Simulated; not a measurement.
`C[O][Ti]([OH])([F])[F]` + `[NH2][Al]([NH2])[NH2]` → `[NH2][Ti]([OH])([F])[F]` + `C[O][Al]([NH2])[NH2]`  (redistribution)

Isolated molecules relaxed with PBE0-D4/def2-TZVP; ΔE leaves out vibrations. CCSD(T)/CBS is the MP2 limit (def2-TZVPP, def2-QZVPP) plus CCSD(T) − MP2 in def2-TZVPP, frozen cores. Functionals use def2-TZVPP. For Ti outer-core shells are correlated without core-valence functions, which leaves a few kJ/mol of doubt a bond. Scalar relativity is left out up to krypton. Each species was taken in one conformer, which may not be the lowest.

`C[O][Ti]([OH])([F])[F]`:

Cartesian coordinates in Å:
```
C -1.098 -1.450 0.141
O -0.299 -0.318 -0.003
Ti 0.500 1.190 -0.360
O 2.046 1.293 0.524
F 0.804 1.289 -2.096
F -0.547 2.529 0.122
H -1.214 -1.950 -0.825
H -0.633 -2.144 0.847
H -2.084 -1.166 0.518
H 2.524 0.728 1.131
```

`[NH2][Al]([NH2])[NH2]`:

```xyz
10

N    -1.073   -0.244   -1.387
Al    0.000   -0.001    0.000
N     1.504    0.914   -0.194
N    -0.431   -0.670    1.581
H    -2.019   -0.582   -1.332
H    -0.827   -0.064   -2.346
H     2.252    0.944    0.478
H     1.736    1.480   -0.993
H    -1.157   -1.347    1.742
H     0.014   -0.430    2.451
```

`[NH2][Ti]([OH])([F])[F]`:

Cartesian coordinates in Å:
```
N -0.705 -0.438 -1.134
Ti 0.466 0.295 0.115
O -0.024 -0.337 1.696
F 2.127 -0.136 -0.309
F 0.388 2.058 0.053
H -0.637 -0.299 -2.133
H -1.477 -1.046 -0.904
H -0.137 -0.096 2.615
```

`C[O][Al]([NH2])[NH2]`:

```xyz
12

C     0.883   -0.784    1.832
O     0.016    0.071    1.157
Al   -0.383    0.366   -0.456
N     0.406   -0.522   -1.765
N    -1.612    1.589   -0.769
H     0.334   -1.376    2.573
H     1.398   -1.488    1.163
H     1.651   -0.212    2.365
H     0.209   -0.407   -2.745
H     1.122   -1.216   -1.636
H    -1.941    1.874   -1.675
H    -2.083    2.105   -0.045
```

```csv
level,ΔE (kcal/mol)
ωB97M-V,5.3
r2SCAN,6.4
PBE0,6.1
HF/def2-TZVPP,5.2
SCS-MP2/def2-TZVPP,6.3
MP2/def2-QZVPP,6.5
HF/CBS(def2),5.2
CCSD/CBS(def2),5.3
```

Problem. What does CCSD(T)/CBS give? (Best estimate.)

Solution. The calculation gave: +5.8 kcal/mol. The listed levels differ from it by -0.5, 0.6, 0.3, -0.6, 0.5, 0.7, -0.6, -0.5 kcal/mol.

Largest T1 diagnostic among the species: 0.024, so the coupled-cluster value is less sure than usual.

In def2-TZVPP, CCSD(T) changes the Hartree–Fock value by +1.1 kcal/mol (the triples alone add +0.6 kcal/mol) and MP2 changes it by +1.5 kcal/mol.

CCSD(T)/CBS has its own doubt, a few kJ/mol and more with outer-core shells, so smaller differences from it don't rank the levels.

Wall-clock times of runs on species here (8 to 12 atoms): PBE0-D4/def2-TZVPP single point (4 runs), 1.1 to 3.1 s each on 2 to 4 threads, plus one NVIDIA H100 GPU for one of the runs; wB97M-V/def2-TZVPP single point (4 runs), 3.4 to 13 s each on 2 to 4 threads, plus one NVIDIA H100 GPU for one of the runs; PBE0-D4/def2-TZVP relaxation (4 runs), 12 to 83 s each on 2 to 4 threads, plus one NVIDIA H100 GPU for one of the runs; PBE0-D4/def2-TZVP vibrational analysis (3 runs), 41 s to 2.9 min each on 4 threads. They ran on AMD EPYC 7R13 or Arm Neoverse V1 (where recorded). Some hosts and some GPUs were shared, so the times are rough. The program was a development build.
